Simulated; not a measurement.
Wavefunction ladder for CH$_{7}$AlBFGe (`C[B]([GeH3])[AlH][F]`)

Cartesian coordinates in Å:
```
C 1.6076 -0.6019 0.2586
B 0.2409 0.0863 -0.0244
Ge -1.4789 -0.9092 0.5725
Al -0.0196 1.9215 -1.0654
F -0.1967 3.2960 -0.1550
H 1.6207 -1.3205 1.0824
H 1.7442 -1.2072 -0.6586
H 2.4840 0.0468 0.3169
H -1.2568 -2.4031 0.8908
H -2.6325 -0.8064 -0.4468
H -1.9816 -0.2291 1.8651
H -0.1314 2.1267 -2.6361
```

Total charge 0; spin multiplicity 1. Correlated methods include outer-core shells of Ge, which these sets cover unevenly. Scalar relativity is left out up to krypton. Geometry: relaxed with PBE0-D4/def2-TZVP. It is one conformer, not always the lowest. Frozen core, restricted reference.

```tsv
basis	HF (Eh)	MP2 corr.	CCSD corr.	(T)	CCSD(T) total
def2-SVP	-2482.92000	-0.70692	-0.75687	-0.01898	-2483.69585
def2-TZVPP	-2483.46737	-0.86451	-0.91166	-0.03104	-2484.41007
def2-QZVPP	-2483.52454	-1.17651	–	–	–
```

Wall times of runs on this molecule (12 atoms): PBE0-D4/def2-SVP single point, 1.9 s; CCSD(T)/def2-TZVPP single point, 6.9 min. They ran on 4 threads of Arm Neoverse V1. The hosts were shared with other jobs. The program was a development build.
